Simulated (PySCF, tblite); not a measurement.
Isomers of [C6H16OP]+ (charge +1). Method: GFN2-xTB as coded in tblite; computed harmonic values from a numerical Hessian at the method's own geometry, unscaled. The method is semi-empirical: single wavenumbers can be off by several per cent or more. Modes of hydrogen on phosphorus can be 10 to 20 % off. One conformer each.

Electronic energies: PBE0/pcSseg-1 single points on the GFN2-xTB geometries (PySCF, gas phase).

```tsv
SMILES	electronic energy, lowest = 0 (kJ/mol)
CC[P+](C)(C)COC	30.6
CC(C)(C)C[PH2+]CO	123.8
CCC[PH2+]CCCO	77.4
CCC[P+](C)(C)CO	0.0
```

Question: How do GFN2-xTB zero-point energies change the relative energies?

Answer: 
| SMILES | ZPE (kJ/mol) | of it from modes above 1550 cm⁻¹ | electronic (kJ/mol) | with ZPE, lowest = 0 (kJ/mol) | lowest mode (cm⁻¹) | rings |
| --- | --- | --- | --- | --- | --- | --- |
| CCC[P+](C)(C)CO | 544.0 | 289.1 | 0.0 | 0.0 | 45 | 0 |
| CC[P+](C)(C)COC | 542.0 | 285.6 | 30.6 | 28.6 | 42 | 0 |
| CCC[PH2+]CCCO | 548.9 | 281.9 | 77.4 | 82.3 | 40 | 0 |
| CC(C)(C)C[PH2+]CO | 542.6 | 283.4 | 123.8 | 122.4 | 55 | 0 |

The zero-point energies span 6.9 kJ/mol, from `CC[P+](C)(C)COC` to `CCC[PH2+]CCCO`. The order is unchanged.

Question: And how do the electronic energies of GFN2-xTB itself compare?

Answer: `CCC[P+](C)(C)CO` 5.8; `CC[P+](C)(C)COC` 12.7; `CCC[PH2+]CCCO` 0.0; `CC(C)(C)C[PH2+]CO` 53.1 kJ/mol, lowest = 0. Against the energies above, taken from the same isomer `CCC[P+](C)(C)CO`, the largest difference is 83.2 kJ/mol.

Question: What do entropy and thermal enthalpy add at 298.15 K and 1 bar (rigid rotor, harmonic oscillator, one conformer each)?

Answer: 
| SMILES | point group | symmetry number | S (J/(mol K)) | H − H(0) (kJ/mol) | ZPE + H − H(0) − TS (kJ/mol) |
| --- | --- | --- | --- | --- | --- |
| CCC[P+](C)(C)CO | C1 | 1 | 460.9 | 35.89 | 442.4 |
| CC[P+](C)(C)COC | C1 | 1 | 466.4 | 36.38 | 439.3 |
| CCC[PH2+]CCCO | C1 | 1 | 429.0 | 31.47 | 452.4 |
| CC(C)(C)C[PH2+]CO | C1 | 1 | 439.6 | 33.54 | 445.1 |

Wall-clock times with 24 atoms in the input: PBE0/pcSseg-1 NMR shielding in PySCF (4 runs), 41 s to 2.3 min each. They ran on one thread of various Arm Neoverse and Intel Xeon processors. The hosts were shared with other jobs.
